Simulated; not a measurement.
Reactions of `[F][GaH][SiH3]`.

Computed with an electronic-structure code on PBE0-D4/def2-TZVP structures; ΔE is electronic, products minus reactants. CCSD(T)/CBS adds triple-zeta CCSD(T) − MP2 to the extrapolated MP2 energy (def2 sets, frozen cores). This one scheme is used for every species. DFT in def2-TZVPP. Open shells (•) are unrestricted, without spin–orbit coupling. Elements past krypton have def2 core potentials. For Ga, In outer-core shells are correlated without core-valence functions, which leaves a few kJ/mol of doubt a bond. Scalar relativity is left out up to krypton. One conformer a species, not always the lowest.

```json
{"reaction": "`[F][GaH][SiH3]` + HCl → `[SiH3][GaH][Cl]` + H–F", "CCSD(T)/CBS(def2) (kJ/mol)": "-37"}
{"reaction": "`[F][GaH][SiH3]` + `[SiH3]SS` → `[SiH3]SS[SiH3]` + `[F][GaH2]`", "CCSD(T)/CBS(def2) (kJ/mol)": "?"}
{"reaction": "`[F][GaH][SiH3]` → `[F][GaH2]` + `[SiH2]`", "CCSD(T)/CBS(def2) (kJ/mol)": "257"}
{"reaction": "`[F][GaH][SiH3]` + `BC=C` → `B/C=[CH]\\[GaH][SiH3]` + H–F", "CCSD(T)/CBS(def2) (kJ/mol)": "91"}
{"reaction": "`[F][GaH][SiH3]` + `N[SiH3]` → `[SiH3][NH][GaH][SiH3]` + H–F", "CCSD(T)/CBS(def2) (kJ/mol)": "24"}
{"reaction": "`[F][GaH][SiH3]` + `[SiH3]S` → `[SiH3][S][GaH][SiH3]` + H–F", "CCSD(T)/CBS(def2) (kJ/mol)": "-20"}
{"reaction": "`[F][GaH][SiH3]` + `[OH][Ga]([F])[F]` → `[F][Ga]([F])[O][SiH3]` + `[F][GaH2]`", "CCSD(T)/CBS(def2) (kJ/mol)": "?"}
{"reaction": "`[F][GaH][SiH3]` → `[F][GaH]`• + `[SiH3]`•", "CCSD(T)/CBS(def2) (kJ/mol)": "?"}
{"reaction": "`[F][GaH][SiH3]` + `BF` → `F[BH][GaH][F]` + SiH₄", "CCSD(T)/CBS(def2) (kJ/mol)": "43"}
{"reaction": "`[F][GaH][SiH3]` + `[CH3][In]([NH2])[OH]` → `[CH3][In]([NH2])[O][SiH3]` + `[F][GaH2]`", "CCSD(T)/CBS(def2) (kJ/mol)": "-91"}
```

(1) Fill in the missing values. (An estimate is asked.)

Largest T1 diagnostic: 0.017, for `[F][GaH]`•.

## Answers

(1) The calculation gave: `[F][GaH][SiH3]` + `[SiH3]SS` → `[SiH3]SS[SiH3]` + `[F][GaH2]`: -40.1 kJ/mol; `[F][GaH][SiH3]` + `[OH][Ga]([F])[F]` → `[F][Ga]([F])[O][SiH3]` + `[F][GaH2]`: -74.7 kJ/mol; `[F][GaH][SiH3]` → `[F][GaH]`• + `[SiH3]`•: +308.1 kJ/mol.

Wall-clock times of runs on species here (2 to 13 atoms): PBE0-D4/def2-TZVPP single point (23 runs), 0.15 to 6.5 s each on 2 to 4 threads, plus one NVIDIA H100 GPU for 2 of the runs; PBE0-D4/def2-TZVP vibrational analysis (20 runs), 0.9 s to 2.5 min each on 2 to 4 threads, plus one NVIDIA H100 GPU for one of the runs. They ran on various AMD EPYC, Arm Neoverse and Intel Xeon processors (where recorded). Some hosts and some GPUs were shared, so the times are rough. The program was a development build.
